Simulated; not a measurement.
Reaction (isomerisation): `CN([SiH3])[SiH2]O` → `N[SiH2]OC[SiH3]`

Computed with an electronic-structure code on PBE0-D4/def2-TZVP structures; ΔE is electronic, products minus reactants. CCSD(T)/CBS adds triple-zeta CCSD(T) − MP2 to the extrapolated MP2 energy (def2 sets, frozen cores). Functionals use def2-TZVPP. B3LYP here is the variant with VWN-RPA as its local correlation; programs differ in this. One conformer a species, not always the lowest.

```tsv
level	ΔE (eV)
r2SCAN-D4	0.83
PBE0-D4	0.83
B3LYP-D4	0.84
r2SCAN	0.82
SCS-MP2/def2-TZVPP	0.92
CCSD/def2-TZVPP	0.88
CCSD(T)/def2-TZVPP	0.89
MP2/CBS(def2)	0.96
```

Q: What does CCSD(T)/CBS give? (An estimate is asked.)

A: Computed: +0.89 eV. The listed levels differ from it by -0.06, -0.06, -0.05, -0.07, 0.03, -0.01, 0.00, 0.07 eV.

Largest T1 diagnostic among the species: 0.011.

In def2-TZVPP, CCSD(T) changes the Hartree–Fock value by +0.07 eV (the triples alone add +0.01 eV) and MP2 changes it by +0.14 eV. From PBE to PBE0 (25 % exact exchange), in def2-TZVPP and without D4, ΔE moves by +0.04 eV.

CCSD(T)/CBS has its own doubt, a few kJ/mol and more with outer-core shells, so smaller differences from it don't rank the levels.

Wall-clock times of runs on species here: CCSD(T)/def2-TZVPP single point (2 runs), 11 s to 8.6 min each. They ran on 2 to 4 threads of AMD EPYC 7R13 or AMD EPYC 9R14, plus one NVIDIA H100 GPU for one of the runs. Shared hosts and GPUs; development build.
